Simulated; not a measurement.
Dispersion coefficients C6 (hartree bohr^6) between ground-configuration atoms and ions, from the Casimir-Polder integral (3/pi) of alpha_A(iw) alpha_B(iw). All-electron calculation, scalar-relativistic Kohn-Sham, LB94 model potential, spin-polarised, spherical densities, finite nucleus; open shells are filled with parallel spins first (spin-orbit coupling, left out, can overturn this in heavy ions); Fermi nuclear charge, rms radius of each element as measured or else 0.836 A^(1/3) + 0.57 fm. Program: a radial shooting solver on a logarithmic mesh with Libxc functionals. Response by self-consistent Sternheimer equations with the Hartree and adiabatic LDA kernel, the relativistic mass of each level held fixed and spin-orbit coupling left out. For heavy and open-shell atoms this level of theory can miss by tens of per cent.

C6       Rn   Ag3+     Hg   Bh2+   Ar3+     Fm   As3+    Be+
Rn    396.7
Ag3+  76.43  18.56
Hg    319.3  62.14  257.6
Bh2+  246.7  51.09  199.2  156.8
Ar3+  59.97  13.25  48.37  38.83  9.904
Fm    587.2  100.7  476.9  354.4  81.46  982.0
As3+  83.51  17.23  67.31  53.02  13.14  119.1  17.96
Be+   131.1  20.15  106.7  77.00  16.99  234.5  25.80  58.09

Static polarisabilities (bohr^3): Rn ([Rn]) 32.80, Ag3+ ([Kr] 4d8) 4.065, Hg ([Hg]) 27.73, Bh2+ ([Rn] 5f14 6d4 7s1) 18.42, Ar3+ ([Ne] 3s2 3p3) 3.615, Fm ([Rn] 5f12 7s2) 79.57, As3+ ([Ar] 3d10 4s2) 6.001, Be+ ([He] 2s1) 22.41. The combination rule 2 Ca Cb / ((alpha_b/alpha_a) Ca + (alpha_a/alpha_b) Cb) gives 25.25 for As3+-Be+, against 25.80 from the integral.

Run times: 8 timed runs behind this needed 0.12 to 4.2 s of wall time each (median 1.2 s), on one thread (processor not recorded).
